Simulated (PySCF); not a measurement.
Species: C4H9F3Si2.
SMILES with atom numbers: `[F:1][C:2]([F:3])([F:4])[SiH2:5][SiH2:6][CH:7]1[CH2:8][CH2:9]1`

Geometry (PBE0-D3(BJ)/def2-SVP, Å), atoms numbered from 1 in this order:
```xyz
18
C4H9F3Si2 angstrom
F      3.4383   -0.2859    1.8632
C      3.3485    0.1597    0.5986
F      3.2935    1.5015    0.6592
F      4.4935   -0.1616   -0.0176
Si     1.7776   -0.5638   -0.2763
Si    -0.1124    0.1973    0.8842
C     -1.6675   -0.4972    0.1184
C     -2.2412    0.1372   -1.1268
C     -2.9626    0.2772    0.1726
H      1.8120   -0.0828   -1.6891
H      1.9270   -2.0490   -0.2517
H     -0.1426    1.6902    0.7749
H      0.0309   -0.1811    2.3240
H     -1.7689   -1.5870    0.1798
H     -2.6624   -0.5277   -1.8855
H     -1.7430    1.0207   -1.5389
H     -3.8851   -0.2915    0.3175
H     -2.9635    1.2567    0.6606
```

Definitions: NICS(0) = −σiso at the ring centroid; NICS(1) = −σiso and NICS(1)zz = −σzz at ±1 Å along the ring normal z. Level: GIAO B97-2/pcSseg-1 (PySCF, non-relativistic, gas phase) on the PBE0-D3(BJ)/def2-SVP geometry, one conformer.

Ring bond lengths (Å): C7–C8 1.511, C8–C9 1.493, C9–C7 1.510.

Task: What do the NICS probes read (ppm)?

Result: 
```tsv
ring	type	NICS(0)	NICS(1), two faces	NICS(1)zz, two faces	rms pucker (Å)	centre to ring atoms, mean (Å)
C7–C8–C9	3-membered carbocycle; formal bonds all single	-44.8	-9.1 / -8.1	-23.4 / -23.3	0.00	0.87
```

Task: What can be read from them?

Result: 
- C7–C8–C9: mean NICS(1)zz -23.4 ppm, shielded. C7, C8, C9 have four or more neighbours, and the NICS criterion for π rings isn't applied. NICS(0) lies 36 ppm below the mean NICS(1).

Task: What field does 14.1 T along the ring normal induce along that normal at the second NICS(1) probe listed for ring C7–C8–C9, 1 Å off the ring?

Result: NICSzz × B0 = -23.3 ppm × 14.1 T = -329 μT, against the applied field.

Task: How do the values depend on the level or the medium?

Result: 
```json
{"level": "B97-2/pcSseg-1, gas", "NICS(0), C7–C8–C9": "-44.8", "mean NICS(1)zz, C7–C8–C9": "-23.4"}
{"level": "PBE0/pcSseg-1, gas", "NICS(0), C7–C8–C9": "-45.1", "mean NICS(1)zz, C7–C8–C9": "-23.6"}
```

The geometry is the same throughout.

On Arm Neoverse V2, one thread, shared host with 192 logical CPUs at a one-minute load of 51, this took 27 s and 0.99 GiB of memory at its peak. This is the whole shielding run at B97-2/pcSseg-1, SCF included.
